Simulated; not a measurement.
Species: iodo(trimethyl)germane, C3H9GeI, net charge 0, singlet state. 
Coordinates optimised at B3LYP-D3(BJ)/def2-TZVP:
```xyz
14

C      1.7225    -1.1719    -1.3632
Ge     0.1412    -0.0534    -1.0611
C     -1.4842    -0.8576    -1.8056
C      0.4077     1.7851    -1.6869
I     -0.1974     0.0747     1.4836
H      1.9096    -1.2577    -2.4353
H      2.5934    -0.7265    -0.8849
H      1.5627    -2.1664    -0.9496
H     -2.3501    -0.2420    -1.5669
H     -1.3897    -0.9343    -2.8904
H     -1.6338    -1.8531    -1.3906
H      1.2828     2.2210    -1.2076
H     -0.4642     2.3922    -1.4486
H      0.5568     1.7848    -2.7683
```
Charge 0, spin multiplicity 1.

Basis-set convergence of Hartree-Fock and CCSD(T) correlation energies (hartree) with the program. Correlated levels leave the core frozen unless marked. No spin-orbit coupling. Frozen are the shells of the preceding noble gas and the d and f shells that filled before the atom's block. Past Kr the def2 sets carry scalar-relativistic core potentials.

```csv
basis,functions,E(HF),"E(corr, CCSD(T))"
def2-SVP,145,-2490.58551,-0.71562
def2-TZVPP,317,-2490.99322,-0.88861
def2-QZVPP,612,-2491.04133,-0.94560
```

Extrapolating the two largest sets (X = 3 and 4) as X^-3: E(corr) = (64·(-0.94560) - 27·(-0.88861))/37 = -0.9872 Eh, an estimate of the basis-set limit. The largest set recovers 95.8 % of it, the smallest 72.5 %.
